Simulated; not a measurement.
Consider the ligand exchange at a Ge–O bond: `C[O][GeH3]` + `OC(F)(F)F` → `FC(F)(F)[O][GeH3]` + CH₃OH.

Program: an electronic-structure code. Geometries: PBE0-D4/def2-TZVP. ΔE: electronic, gas phase. CCSD(T)/CBS adds triple-zeta CCSD(T) − MP2 to the extrapolated MP2 energy (def2 sets, frozen cores). This one scheme is used for every species. DFT in def2-TZVPP. B3LYP here is the variant with VWN-RPA as its local correlation; programs differ in this. For Ge outer-core shells are correlated without core-valence functions, which leaves a few kJ/mol of doubt a bond. Scalar relativity is left out up to krypton. One conformer a species, not always the lowest.

`C[O][GeH3]`:

Z-matrix (Å, degrees):
```
C
O 1 1.406
H 1 1.099 2 112.2
H 1 1.093 2 108.1 3 119.0
H 1 1.099 2 112.2 3 -122.0
Ge 2 1.779 1 117.8 3 61.0
H 6 1.542 2 108.9 1 -59.8
H 6 1.531 2 104.9 1 -180.0
H 6 1.542 2 108.9 1 59.9
```

`OC(F)(F)F`:

Z-matrix (Å, degrees):
```
C
F 1 1.340
F 1 1.319 2 108.6
O 1 1.341 2 112.3 3 -120.0
F 1 1.340 2 106.5 3 116.8
H 4 0.964 1 109.1 2 -59.9
```

`FC(F)(F)[O][GeH3]`:

Cartesian coordinates in Å:
```
F -0.273 1.640 -1.926
C 0.164 0.647 -1.159
F -0.211 -0.513 -1.741
F 1.509 0.666 -1.203
O -0.305 0.774 0.068
Ge -0.228 -0.586 1.274
H -1.374 -1.545 0.946
H 1.150 -1.241 1.150
H -0.431 0.159 2.592
```

CH₃OH:

Z-matrix (Å, degrees):
```
C
O 1 1.409
H 1 1.097 2 112.4
H 1 1.090 2 107.0 3 -118.5
H 1 1.097 2 112.4 3 123.0
H 2 0.959 1 108.5 3 -61.6
```

Problem. Is it downhill or uphill in electronic energy at CCSD(T)/CBS, and by how much? (Estimate.)

Solution. The calculation gave: Downhill: ΔE = -2.9 kcal/mol.

Problem. What do these levels give: BLYP-D4, r2SCANh-D4, ωB97M-V, B2PLYP, B3LYP, SCS-MP2/def2-QZVPP? (An estimate is asked.)

Solution. The calculation gave: BLYP-D4 -3.0, r2SCANh-D4 -2.6, ωB97M-V -3.1, B2PLYP -2.7, B3LYP -2.8, SCS-MP2/def2-QZVPP -2.8 kcal/mol.

Largest T1 diagnostic among the species: 0.012.

Leaving LDA and LC-ωPBE aside and taking each functional with its dispersion term where it has one, the values, not all of them listed here, spread over 1.1 kcal/mol, from BHLYP-D4 to B97M-V. At CCSD(T), def2-SVP lies +1.1 kcal/mol from the extrapolated value and def2-TZVPP +0.3 kcal/mol.

Wall-clock times of runs on species here (6 to 9 atoms): PBE0-D4/def2-TZVPP single point (4 runs), 1.2 to 3.6 s each on 2 to 4 threads; BHLYP-D4/def2-TZVPP single point (4 runs), 1.3 to 4 s each on 2 to 4 threads; LC-wPBE/def2-TZVPP single point, 2.8 s on 4 threads; wB97M-V/def2-TZVPP single point (4 runs), 5 to 14 s each on 2 to 4 threads; CCSD(T)/def2-TZVPP single point (4 runs), 6.5 s to 6.7 min each on 2 to 4 threads; CCSD(T)/def2-QZVPP single point, 87 s on 2 threads. The processor was Arm Neoverse V1 (where recorded). Some hosts were shared, and the program was a development build.
